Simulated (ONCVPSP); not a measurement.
## Transferability test, ONCV potential for silver

Ag (Z = 47), optimised norm-conserving Vanderbilt (ONCV), made with ONCVPSP 4.0.1 (Wu-Cohen, scalar-relativistic). Core [Ar] 3d10, reference 4s2 4p6 4d10 5s1. Waves: 4s+5s: rc 1.25 bohr, ncon 3, nbas 8, qcut 9.5 1/bohr, 2 projectors; 4p: rc 1.20 bohr, ncon 4, nbas 8, qcut 13.1 1/bohr, 2 projectors, debl 0.5 Ha; 4d: rc 1.70 bohr, ncon 4, nbas 9, qcut 9.9 1/bohr, 1 projector. Local part: polynomial inside 1.05 bohr (lpopt 3, dvloc0 0 Ha). Core correction: none.

In the p channel the program set the typed energies aside and used -2.151, 0.250 Ha.

Energies are relative to the spin-unpolarised reference configuration 4s2 4p6 4d10 5s1; without spin polarisation the order of configurations can differ from experiment. Not all tests gave a result: 1 of 4 tests not solved or not reliable.

```
valence configuration  charge  ΔE all-electron (eV)  error AE − PS (meV)
     4s2 4p6 4d10 5s0      +1                 7.731                 -1.1
      4s2 4p6 4d9 5s0      +2                29.858                 -3.1
      4s2 4p6 4d8 5s0      +3                66.061                 -2.9
```

Levels in the configuration 4s2 4p6 4d8 5s0:

```csv
level,all-electron (eV),pseudo (eV)
4s,-133.663,-133.656
4p,-96.816,-96.810
4d,-43.748,-43.739
```

Timing: the ONCVPSP run behind this took 4 s (wall time) on one thread (processor not recorded).
